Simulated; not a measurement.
All-electron atom: the germanium ion Ge2+ in [Ar] 3d10 4s2.

Method: Dirac Kohn-Sham, PBE, spin-unpolarised, spherical densities, finite nucleus; Fermi nuclear charge, rms radius 4.0742 fm; computed with a radial shooting solver on a logarithmic mesh with Libxc functionals.

Energy parts (eV):
part                       energy
total                  -57091.628
kinetic                 58302.208
electron-nucleus      -137190.364
Hartree                 23948.845
exchange-correlation    -2152.316

Orbitals (lengths in bohr, moments of r in powers of bohr):
| orbital | occ. | eigenvalue (eV) | <r^2> |
|---|---|---|---|
| 1s1/2 | 2 | -10977.98 | 0.002973 |
| 2s1/2 | 2 | -1391.215 | 0.05197 |
| 2p1/2 | 2 | -1239.682 | 0.04034 |
| 2p3/2 | 4 | -1207.805 | 0.04183 |
| 3s1/2 | 2 | -188.3845 | 0.4494 |
| 3p1/2 | 2 | -138.4206 | 0.4819 |
| 3p3/2 | 4 | -134.1442 | 0.4980 |
| 3d3/2 | 4 | -49.5387 | 0.6776 |
| 3d5/2 | 6 | -48.9511 | 0.6872 |
| 4s1/2 | 2 | -29.2462 | 4.291 |
| 4p1/2 | 0 | -20.0112 | 6.128 |
| 4p3/2 | 0 | -19.7053 | 6.288 |

The highest occupied level is 4s1/2 at -29.246 eV. The density falls to 0.001 e/bohr^3 at r = 3.41 bohr. For comparison, the ionisation energy in NIST's Atomic Spectra Database is 34.058 eV (measured). In exact Kohn-Sham theory the highest level is minus the ionisation energy, but local and semilocal functionals leave it too shallow, through self-interaction and a potential that decays too fast; potentials with the right tail come closer. Summed over all electrons, <r^2> = 19.63 bohr^2, which gives a Langevin (diamagnetic) susceptibility term of -15.5 x 10^-6 cm^3/mol.

Timing: the run behind this took 0.14 s on one thread (processor not recorded).
